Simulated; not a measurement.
Excited configurations of Hs3+: one electron is placed in a higher orbital outside [Rn] 5f14 6d4. The ground configuration is [Rn] 5f14 6d4 7s1. Method: Dirac Kohn-Sham, LDA (Slater exchange, Perdew-Wang correlation), spin-unpolarised, spherical densities, finite nucleus; open shells are shared between the two j in proportion to 2j + 1; Fermi nuclear charge, rms radius 5.97 fm (estimated from 0.836 A^(1/3) + 0.57 fm); computed with a radial shooting solver on a logarithmic mesh with Libxc functionals. Excitation = E - E(ground); binding = E(ion) - E, where the ion is the core of charge +4; n* = 4/sqrt(2 binding) in atomic units, and the quantum defect is n - n*. Eigenvalue and <r> are those of j = l + 1/2.

[
 {"outer orbital": "6f", "excitation (eV)": "23.000", "binding (eV)": "15.289", "n*": "3.773", "quantum defect": "2.227", "eigenvalue (eV)": "-12.511", "<r> (bohr)": "3.798"},
 {"outer orbital": "7p", "excitation (eV)": "11.022", "binding (eV)": "27.267", "n*": "2.826", "quantum defect": "4.174", "eigenvalue (eV)": "-22.147", "<r> (bohr)": "3.171"},
 {"outer orbital": "7d", "excitation (eV)": "21.418", "binding (eV)": "16.871", "n*": "3.592", "quantum defect": "3.408", "eigenvalue (eV)": "-14.450", "<r> (bohr)": "4.366"},
 {"outer orbital": "7f", "excitation (eV)": "28.476", "binding (eV)": "9.814", "n*": "4.710", "quantum defect": "2.290", "eigenvalue (eV)": "-8.485", "<r> (bohr)": "7.023"}
]

The Delta-SCF ionisation energy is 38.289 eV (NIST Atomic Spectra Database: 37.7 eV, semi-empirical). Self-interaction in the functional shifts the binding energies and quantum defects, so they are the method's values and not measured ones. Spin polarisation and multiplet splitting are left out, so open shells lie too high by an amount that depends on their filling. Sharing an open shell by 2j + 1 raises it above the true ground level by a part of the spin-orbit splitting, which enters the differences from NIST.

Beside tabulated values, note that spin-unpolarised runs miss the spin-polarisation part of the exchange energy of open shells.

Run times: 6 timed runs behind this needed 0.18 to 0.2 s of wall time each (median 0.2 s), on one thread (processor not recorded).
